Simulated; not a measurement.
Results at the PBE0-D4/def2-TZVP geometry: LUMO energy (PBE0/def2-TZVPP) -0.03 eV; size of the dipole moment (ωB97M-V/def2-TZVPP) 3.00 D; LUMO energy (ωB97M-V/def2-TZVPP) 1.88 eV.

Each molecule was computed in one conformer, which needn't be the lowest.

Task: Which molecule gave them?
A. `C[SiH](N)S`
B. `CNB(C)Cl`
C. `N[C@H]1O[Si@@H]1[SiH3]`
D. `CC(Cl)BN`

Result: D. The others give `CNB(C)Cl`: 0.75, 2.61, 1.99; `N[C@H]1O[Si@@H]1[SiH3]`: -0.95, 0.98, 0.84; `C[SiH](N)S`: 0.57, 1.86, 2.18.

Wall times of runs on species here: PBE0-D4/def2-TZVP vibrational analysis (3 runs), 2.7 to 3.1 min each. They ran on 4 threads of Arm Neoverse V1 or Arm Neoverse V2 (where recorded). Some shared hosts; development build.
